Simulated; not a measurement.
KC4, relaxed as a doublet with UKS r2SCAN-D4/def2-SVP, starting from the GFN1-xTB geometry. Force threshold 0.02 eV/Å.

The structure comes from a short search, and lower isomers may exist.

Start:

```xyz
5

K     0.9542    1.4557   -0.3085
C    -0.0077   -0.9546   -0.3125
C    -0.7554   -0.2681    0.6035
C     0.8797   -1.0109   -1.1858
C    -1.0707    0.7779    1.2033
```

Question: Estimate the energy that the relaxation releases and the steps that it takes.

Answer: 38.5 kJ/mol, in 13 steps; 2.8 min on 2 threads of Arm Neoverse V2 on a shared host. No frequencies were taken in this run, so the end may be a saddle point.

Question: Does the start keep its bonding and symmetry?

Answer: By distances, no bond broke or formed. The bond that changes most is K1–C5, from 2.62 to 3.07 Å (atoms count from 1). Point group Cs at the start, Cs at the end, both within 0.05 Å.

Question: Predict the relaxed structure.

Answer: 
```
atom   x (Å)   y (Å)   z (Å)
  K1   1.123   1.685  -0.343
  C2   0.027  -0.908  -0.300
  C3  -0.707  -0.235   0.599
  C4   0.824  -1.229  -1.259
  C5  -1.267   0.687   1.302
```
Bond lengths: 4 × C–K 2.82 to 3.07 Å; 3 × C–C 1.29 to 1.34 Å.
